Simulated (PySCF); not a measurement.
Isomers of C9H18Si.

All values: PBE0/pcSseg-1 (PySCF) at PBE0-D3(BJ)/def2-SVP geometries, gas phase, one conformer each.

Task: Rank by LUMO energy, lowest first.
A. `[CH3:1][C@H:2]1[CH2:3][CH2:4][CH2:5][Si:6]12[CH2:7][CH2:8][CH2:9][CH2:10]2` with C1–C2–C3–C4 166°, C2–C3–C4–C5 -51°, C3–C4–C5–Si6 36°, C4–C5–Si6–C7 113°
B. `[CH2:1]1[CH2:2][CH:3]([C@@H:4]2[CH2:5][CH2:6][CH2:7][SiH2:8][CH2:9]2)[CH2:10]1` with C2–C3–C4–C5 -65°, C10–C1–C2–C3 19°, C1–C2–C3–C4 -141°, C3–C4–C5–C6 171°, C4–C5–C6–C7 65°
C. `[SiH3:1][CH2:2][C@:3]12[CH2:4][CH2:5][CH2:6][C@H:7]1[CH2:8][CH2:9][CH2:10]2` with Si1–C2–C3–C4 -178°, C2–C3–C4–C5 -144°, C3–C4–C5–C6 40°, C4–C5–C6–C7 -42°, C5–C6–C7–C8 -88°

Result: C (0.98 eV), A (1.18 eV), B (1.30 eV).

Task: Rank by the highest Hirshfeld charge on any atom, lowest value first.
A. `[CH2:1]1[CH2:2][CH:3]([C@@H:4]2[CH2:5][CH2:6][CH2:7][SiH2:8][CH2:9]2)[CH2:10]1` with C2–C3–C4–C5 -65°, C10–C1–C2–C3 19°, C1–C2–C3–C4 -141°, C3–C4–C5–C6 171°, C4–C5–C6–C7 65°
B. `[CH3:1][C@H:2]1[CH2:3][CH2:4][Si:5]2([CH2:6][CH2:7][CH2:8][CH2:9]2)[CH2:10]1` with C1–C2–C3–C4 176°, C2–C3–C4–Si5 -37°, C3–C4–Si5–C6 139°, C4–Si5–C6–C7 137°
C. `[SiH3:1][CH2:2][C@:3]12[CH2:4][CH2:5][CH2:6][C@H:7]1[CH2:8][CH2:9][CH2:10]2` with Si1–C2–C3–C4 -178°, C2–C3–C4–C5 -144°, C3–C4–C5–C6 40°, C4–C5–C6–C7 -42°, C5–C6–C7–C8 -88°

Result: C (+0.300 e), A (+0.330 e), B (+0.394 e).

Task: Rank by dipole moment, lowest first.
A. `[CH2:1]1[CH2:2][CH:3]([C@@H:4]2[CH2:5][CH2:6][CH2:7][SiH2:8][CH2:9]2)[CH2:10]1` with C2–C3–C4–C5 -65°, C10–C1–C2–C3 19°, C1–C2–C3–C4 -141°, C3–C4–C5–C6 171°, C4–C5–C6–C7 65°
B. `[SiH3:1][CH2:2][C@:3]12[CH2:4][CH2:5][CH2:6][C@H:7]1[CH2:8][CH2:9][CH2:10]2` with Si1–C2–C3–C4 -178°, C2–C3–C4–C5 -144°, C3–C4–C5–C6 40°, C4–C5–C6–C7 -42°, C5–C6–C7–C8 -88°
C. `[CH3:1][C@H:2]1[CH2:3][CH2:4][CH2:5][Si:6]12[CH2:7][CH2:8][CH2:9][CH2:10]2` with C1–C2–C3–C4 166°, C2–C3–C4–C5 -51°, C3–C4–C5–Si6 36°, C4–C5–Si6–C7 113°

Result: C (0.08 D), A (0.78 D), B (0.96 D).

All values together:

```tsv
SMILES	μ (D)	HOMO (eV)	LUMO (eV)	lowest IAO charge (e)	highest IAO charge (e)	lowest Hirshfeld charge (e)	highest Hirshfeld charge (e)
C1CC([C@@H]2CCC[SiH2]C2)C1	0.78	-7.65	1.30	-0.539 (C)	+0.749 (Si)	-0.160 (C)	+0.330 (Si)
C[C@H]1CCC[Si]12CCCC2	0.08	-7.39	1.18	-0.543 (C)	+1.016 (Si)	-0.165 (C)	+0.390 (Si)
[SiH3]C[C@]12CCC[C@H]1CCC2	0.96	-8.17	0.98	-0.523 (C)	+0.564 (Si)	-0.154 (C)	+0.300 (Si)
C[C@H]1CC[Si]2(CCCC2)C1	0.07	-7.67	1.28	-0.544 (C)	+1.028 (Si)	-0.166 (C)	+0.394 (Si)
```

Conformers: `[CH2:1]1[CH2:2][CH:3]([C@@H:4]2[CH2:5][CH2:6][CH2:7][SiH2:8][CH2:9]2)[CH2:10]1` with C2–C3–C4–C5 -65°, C10–C1–C2–C3 19°, C1–C2–C3–C4 -141°, C3–C4–C5–C6 171°, C4–C5–C6–C7 65°; `[CH3:1][C@H:2]1[CH2:3][CH2:4][CH2:5][Si:6]12[CH2:7][CH2:8][CH2:9][CH2:10]2` with C1–C2–C3–C4 166°, C2–C3–C4–C5 -51°, C3–C4–C5–Si6 36°, C4–C5–Si6–C7 113°; `[SiH3:1][CH2:2][C@:3]12[CH2:4][CH2:5][CH2:6][C@H:7]1[CH2:8][CH2:9][CH2:10]2` with Si1–C2–C3–C4 -178°, C2–C3–C4–C5 -144°, C3–C4–C5–C6 40°, C4–C5–C6–C7 -42°, C5–C6–C7–C8 -88°; `[CH3:1][C@H:2]1[CH2:3][CH2:4][Si:5]2([CH2:6][CH2:7][CH2:8][CH2:9]2)[CH2:10]1` with C1–C2–C3–C4 176°, C2–C3–C4–Si5 -37°, C3–C4–Si5–C6 139°, C4–Si5–C6–C7 137°.

Run times: 4 timed runs behind this (PBE0/pcSseg-1 NMR shielding; inputs of 28 atoms) needed 67 s to 3.6 min of wall time each, on one thread of AMD EPYC or Arm Neoverse N1 (where recorded). Some hosts were shared, so the times are rough.
